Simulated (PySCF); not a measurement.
C5H6O2, SMILES C1(=COC1)CC=O.

Coordinates come from a PBE0-D3(BJ)/def2-SVP optimisation. The structure was generated by enumeration, and PubChem lists no compound with its InChIKey, so it may never have been made. Other conformers were not sampled.

Two levels are set side by side: PBE/def2-TZVP (PySCF) and PBE0/def2-TZVP (PySCF). Same geometry, gas phase. Differences are taken from unrounded values.

```
quantity                       PBE
---------------------------  -----
orbital gap (eV)              3.33
highest occupied level (eV)  -5.40
lowest empty level (eV)      -2.08
dipole moment (D)             1.89
mean polarisability (bohr³)   66.4
```

### Question
These are the PBE values. What does PBE0 give? (Estimate from the structure and the level; the computed values follow.)

### Answer

```
quantity                      PBE0  PBE minus PBE0
---------------------------  -----  --------------
orbital gap (eV)              5.70           -2.37
highest occupied level (eV)  -6.65            1.25
lowest empty level (eV)      -0.96           -1.12
dipole moment (D)             1.98           -0.10
mean polarisability (bohr³)   63.1             3.2
```

Without exact exchange PBE keeps part of each electron's self-repulsion, which lifts occupied levels and narrows the gap. Loosely held outer electrons make PBE densities more polarisable. Differences between two approximate levels are no errors against the true value.

Rough cost on one machine, each run with all the roots and properties that it gave: PBE0 against PBE within a factor of 2.
